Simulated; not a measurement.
The numbers below are computed, except where a source is named.
Es II, 98 electrons, occupied as [Rn] 5f11 7s1. Level of theory: Dirac Kohn-Sham, PBE, spin-unpolarised, spherical densities, finite nucleus; open shells are shared between the two j in proportion to 2j + 1; Fermi nuclear charge, rms radius 5.85 fm (estimated from 0.836 A^(1/3) + 0.57 fm) (a radial shooting solver on a logarithmic mesh with Libxc functionals).

Unscreened Slater integrals over Kohn-Sham orbitals (cm^-1). Large and small components are both included.

F0(7s1/2,7s1/2): 55835
F0(7s1/2,5f7/2): 70639
G3(7s1/2,5f7/2): 4204.2
F0(7s1/2,5f5/2): 70874
G3(7s1/2,5f5/2): 3834.1
F0(7s1/2,6p3/2): 68174
G1(7s1/2,6p3/2): 8857.9
F0(5f7/2,5f7/2): 171380
F2(5f7/2,5f7/2): 83223
F4(5f7/2,5f7/2): 53841
F6(5f7/2,5f7/2): 39370
F0(5f7/2,5f5/2): 174580
F2(5f7/2,5f5/2): 84969
F4(5f7/2,5f5/2): 55039
G2(5f7/2,5f5/2): 84828
G4(5f7/2,5f5/2): 54967
G6(5f7/2,5f5/2): 40223
F0(5f7/2,6p3/2): 131780
F2(5f7/2,6p3/2): 55914
G2(5f7/2,6p3/2): 36117
G4(5f7/2,6p3/2): 26435
F0(5f5/2,5f5/2): 177920
F2(5f5/2,5f5/2): 86888
F4(5f5/2,5f5/2): 56374
F0(5f5/2,6p3/2): 133160
F2(5f5/2,6p3/2): 55414
G2(5f5/2,6p3/2): 34402
G4(5f5/2,6p3/2): 25399
F0(6p3/2,6p3/2): 115610
F2(6p3/2,6p3/2): 62825

Cost: the calculation behind this needed 0.27 s of wall time on one thread (processor not recorded).
